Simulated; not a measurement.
Results of a calculation; reference values are marked as such.
Question: These are the eigenvalues of the occupied orbitals of an atom or ion with whole-number occupations (Ry). Level of theory: scalar-relativistic Kohn-Sham, PBE, spin-polarised, spherical densities, finite nucleus; Fermi nuclear charge, rms radius of each element as measured or else 0.836 A^(1/3) + 0.57 fm (a radial shooting solver on a logarithmic mesh with Libxc functionals).

1s up: -7868.387
1s down: -7868.378
2s up: -1456.631
2s down: -1456.627
2p up: -1224.751
2p down: -1224.743
3s up: -366.8215
3s down: -366.8156
3p up: -301.8418
3p down: -301.8351
3d up: -242.3852
3d down: -242.3789
4s up: -94.69334
4s down: -94.68354
4p up: -73.42520
4p down: -73.41486
4d up: -50.98084
4d down: -50.96937
4f up: -26.83555
4f down: -26.82329
5s up: -23.97522
5s down: -23.94840
5p up: -17.54265
5p down: -17.51511
5d up: -10.52997
5d down: -10.48164
6s up: -7.40924
6s down: -7.20399
6p up: -5.70615

Which element is it, and in what charge state? The configuration may be excited. Open shells, if any, are filled with parallel spins first.

Answer: Z = 89, actinium, charge +6: Ac6+ in [Hg] 6p3. The list shows which subshells hold electrons but not how many an open one holds; the 1s level, -3934.2 hartree, gives Z - s = 88.7 by -(Z - s)^2/2, which with screening and relativity narrows Z to a few neighbours, and the depths of the outer levels then fix element, charge and occupations together.

Time and hardware: the run behind this took 0.28 s of wall time on one thread (processor not recorded).
